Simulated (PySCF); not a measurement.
C4H6BNO, SMILES CC1=CB(O)C=N1. Atoms are numbered in the order given.

```xyz
13

C     -0.4330     2.5044     0.0000
C     -0.1809     1.0392     0.0000
C     -1.0619    -0.0011     0.0000
B     -0.1525    -1.2677     0.0000
O     -0.4161    -2.5990     0.0000
C      1.3309    -0.6235     0.0000
N      1.2498     0.6674     0.0000
H      0.0573     2.9679     0.8834
H     -1.5104     2.7517     0.0000
H      0.0573     2.9679    -0.8834
H     -2.1513     0.1430     0.0000
H     -1.3728    -2.7895     0.0000
H      2.3324    -1.0958     0.0000
```
Charge 0, spin multiplicity 1.

Coordinates come from a PBE-D3(BJ)/def2-SVP optimisation. The structure was generated by enumeration, and PubChem lists no compound with its InChIKey, so it may never have been made. The values are those of a single conformer.

Vertical ionisation energy (IE) and electron affinity (EA) in eV. Rows of orbital energies are one-electron estimates. Where ΔSCF, EOM or ADC give a negative EA the extra electron is unbound and the value depends on the basis.

| level | IE | EA |
|---|---|---|
| −ε(HOMO), −ε(LUMO), r2SCAN/def2-TZVP (PySCF) | 6.00 | 3.28 |
| −ε(HOMO), −ε(LUMO), PBE/def2-TZVP (PySCF) | 5.78 | 3.39 |
